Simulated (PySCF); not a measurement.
Isomers of C5H11NO3Si, mass 161.051 u with the commonest isotopes. The calculation used PBE0/pcSseg-1 in PySCF (dipole) on a GFN2-xTB geometry, gas phase. One conformer each, none proved a minimum here; rigid rotors.

Problem. Order these by rotational constant A, largest first.
A. `[CH3:1][C:2](=[O:3])[NH:4][SiH:5]1[O:6][CH2:7][CH2:8][CH2:9][O:10]1` with C1–C2–N4–Si5 -178°, C2–N4–Si5–O6 163°, N4–Si5–O6–C7 150°, Si5–O6–C7–C8 -50°, O6–C7–C8–C9 62°, C7–C8–C9–O10 -59°
B. `[CH3:1][O:2][CH2:3][C@@H:4]1[CH2:5][Si@@H:6]([C:7]([NH2:8])=[O:9])[O:10]1` with C1–O2–C3–C4 179°, O2–C3–C4–C5 -68°, C5–Si6–C7–N8 71°, Si6–C7–N8–H 8° and 177°, C3–C4–C5–Si6 -107°, C4–C5–Si6–C7 -116°, C5–Si6–O10–C4 9°, C3–C4–O10–Si6 109°
C. `[CH3:1][CH2:2][O:3][C@@H:4]1[CH2:5][Si@H:6]([C:7]([NH2:8])=[O:9])[O:10]1` with C1–C2–O3–C4 -175°, C2–O3–C4–C5 178°, C5–Si6–C7–N8 -42°, Si6–C7–N8–H -178° and -2°, O3–C4–C5–Si6 -107°, C4–C5–Si6–C7 99°, C5–Si6–O10–C4 8°, O3–C4–O10–Si6 105°

Solution. B (4035 MHz), A (2838 MHz), C (1759 MHz).

Problem. Order these by out-of-plane moment Σ m c² = (Ia + Ib − Ic)/2, largest first.
A. `[CH3:1][O:2][CH2:3][C@@H:4]1[CH2:5][Si@@H:6]([C:7]([NH2:8])=[O:9])[O:10]1` with C1–O2–C3–C4 179°, O2–C3–C4–C5 -68°, C5–Si6–C7–N8 71°, Si6–C7–N8–H 8° and 177°, C3–C4–C5–Si6 -107°, C4–C5–Si6–C7 -116°, C5–Si6–O10–C4 9°, C3–C4–O10–Si6 109°
B. `[CH3:1][C:2](=[O:3])[NH:4][SiH:5]1[O:6][CH2:7][CH2:8][CH2:9][O:10]1` with C1–C2–N4–Si5 -178°, C2–N4–Si5–O6 163°, N4–Si5–O6–C7 150°, Si5–O6–C7–C8 -50°, O6–C7–C8–C9 62°, C7–C8–C9–O10 -59°
C. `[CH3:1][CH2:2][O:3][C@@H:4]1[CH2:5][Si@H:6]([C:7]([NH2:8])=[O:9])[O:10]1` with C1–C2–O3–C4 -175°, C2–O3–C4–C5 178°, C5–Si6–C7–N8 -42°, Si6–C7–N8–H -178° and -2°, O3–C4–C5–Si6 -107°, C4–C5–Si6–C7 99°, C5–Si6–O10–C4 8°, O3–C4–O10–Si6 105°

Solution. C (54.79 u·Å²), B (49.47 u·Å²), A (44.51 u·Å²).

Problem. Order these by radius of gyration √(Σ m r²/M), largest first.
A. `[CH3:1][C:2](=[O:3])[NH:4][SiH:5]1[O:6][CH2:7][CH2:8][CH2:9][O:10]1` with C1–C2–N4–Si5 -178°, C2–N4–Si5–O6 163°, N4–Si5–O6–C7 150°, Si5–O6–C7–C8 -50°, O6–C7–C8–C9 62°, C7–C8–C9–O10 -59°
B. `[CH3:1][O:2][CH2:3][C@@H:4]1[CH2:5][Si@@H:6]([C:7]([NH2:8])=[O:9])[O:10]1` with C1–O2–C3–C4 179°, O2–C3–C4–C5 -68°, C5–Si6–C7–N8 71°, Si6–C7–N8–H 8° and 177°, C3–C4–C5–Si6 -107°, C4–C5–Si6–C7 -116°, C5–Si6–O10–C4 9°, C3–C4–O10–Si6 109°
C. `[CH3:1][CH2:2][O:3][C@@H:4]1[CH2:5][Si@H:6]([C:7]([NH2:8])=[O:9])[O:10]1` with C1–C2–O3–C4 -175°, C2–O3–C4–C5 178°, C5–Si6–C7–N8 -42°, Si6–C7–N8–H -178° and -2°, O3–C4–C5–Si6 -107°, C4–C5–Si6–C7 99°, C5–Si6–O10–C4 8°, O3–C4–O10–Si6 105°

Solution. B (2.705 Å), A (2.361 Å), C (2.315 Å).

```tsv
SMILES	point group	Ia (u·Å²)	Ib (u·Å²)	Ic (u·Å²)	κ	μa (D)	μb (D)	μc (D)
CCO[C@@H]1C[Si@H](C(N)=O)O1	C1	287.33	630.34	808.10	-0.69	3.92	0.85	1.07
COC[C@@H]1C[Si@@H](C(N)=O)O1	C1	125.26	1097.44	1133.69	-0.99	2.43	1.95	0.32
CC(=O)N[SiH]1OCCCO1	C1	178.05	769.42	848.54	-0.95	2.26	2.36	2.20
```

Cost: 3 timed runs behind this (PBE0/pcSseg-1 NMR shielding; inputs of 21 atoms) took 57 s to 3 min of wall time each, on one thread of various Arm Neoverse and Intel Xeon processors. The hosts were shared with other jobs, which can slow a run.
